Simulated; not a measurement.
The berkelium ion Bk4+, 93 electrons, occupied as [Rn] 5f7 (the NIST ground configuration). Method: Dirac Kohn-Sham, BLYP, spin-unpolarised, spherical densities, point nucleus; open shells are shared between the two j in proportion to 2j + 1; computed with a radial shooting solver on a logarithmic mesh with Libxc functionals.

Radial electron density D(r) = 4 pi r^2 rho(r):

r (bohr),D(r) (e/bohr)
0.001074,34.22
0.00125,40.97
0.001444,48.32
0.001667,56.67
0.001925,66.00
0.002241,76.88
0.002589,88.01
0.00299,99.72
0.00348,112.3
0.004019,124.0
0.004642,134.7
0.005361,143.9
0.006241,151.1
0.007208,154.8
0.008324,155.3
0.009613,152.7
0.01119,147.3
0.01292,141.3
0.01493,136.4
0.01724,135.1
0.02007,139.6
0.02318,149.7
0.02677,164.0
0.03116,179.4
0.03599,188.9
0.04156,189.3
0.048,180.2
0.05588,165.5
0.06453,155.5
0.07452,156.7
0.08607,169.1
0.1002,184.0
0.1157,185.6
0.1336,168.7
0.1556,140.1
0.1797,121.2
0.2075,121.4
0.2396,133.3
0.279,137.3
0.3222,120.6
0.3721,90.62
0.4297,64.01
0.5003,50.19
0.5777,46.89
0.6672,44.13
0.7706,37.69
0.8971,28.97
1.036,22.01
1.196,17.02
1.393,12.80
1.609,9.031
1.858,5.586
2.146,2.931
2.498,1.211
2.885,0.4227
3.331,0.1165
3.847,0.02421
4.479,0.003227
5.173,0.0003309

D(r) has 4 maxima, at r = 0.00793, 0.0390, 0.109, 0.268 bohr, and minima at 0.0167, 0.0682, 0.192 bohr, inside which lie 2.10, 10.79, 30.14 electrons.

The calculation behind this needed 0.29 s on one thread (processor not recorded).
